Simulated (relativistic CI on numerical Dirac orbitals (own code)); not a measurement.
Radial parameters of Rg10+

Method of calculation: Dirac-Coulomb-Breit CI, KLI orbitals optimised for each configuration, model QED (radiative potential, 1s self-energy scaled to tabulated hydrogen-like ionisation energies up to Z = 110 and extrapolated), unscaled Slater integrals (own radial code, finite nucleus).

Slater integrals F^k, G^k are unscaled and averaged over j, outside the closed core [Xe] 4f14 5d10; ζ comes from projecting the Hamiltonian with its Breit term on Σ l·s of the shell.

- 5f¹⁴6s²6p⁶6d: ζ(6d) = 14671 cm⁻¹; <r>(6d) = 1.393, <r^2>(6d) = 2.159 (bohr units).
- 5f¹⁴6s²6p⁶6f: ζ(6f) = 1256.7 cm⁻¹; <r>(6f) = 1.905, <r^2>(6f) = 4.051 (bohr units).
- 5f¹⁴6s²6p⁶7p: ζ(7p) = 68854 cm⁻¹; <r>(7p) = 2.109, <r^2>(7p) = 4.927 (bohr units).

Averages of the first 10 configurations, taken without configuration mixing, which lowers the lowest level and can move excited configurations by several eV; other configurations of the list can lie among them:

```
Configuration  Parity  States  Average energy above the lowest level (eV)
 5f¹⁴6s²6p⁶6d    even      10                                         2.8
 5f¹⁴6s²6p⁶7s    even       2                                        19.3
 5f¹⁴6s²6p⁶6f     odd      14                                        54.9
 5f¹⁴6s²6p⁶7p     odd       6                                        42.0
5f¹⁴6s²6p⁵6d²     odd     270                                        70.9
 5f¹⁴6s²6p⁶6g    even      18                                        95.5
 5f¹⁴6s²6p⁶7d    even      10                                        66.4
 5f¹⁴6s²6p⁶8s    even       2                                        70.8
 5f¹⁴6s²6p⁶5g    even      18                                        75.1
5f¹³6s²6p⁶6d²     odd     630                                        79.1
```

Cost: the run behind this took 1.6 s on one thread of Arm Neoverse V2. The host was shared, so the time is rough.
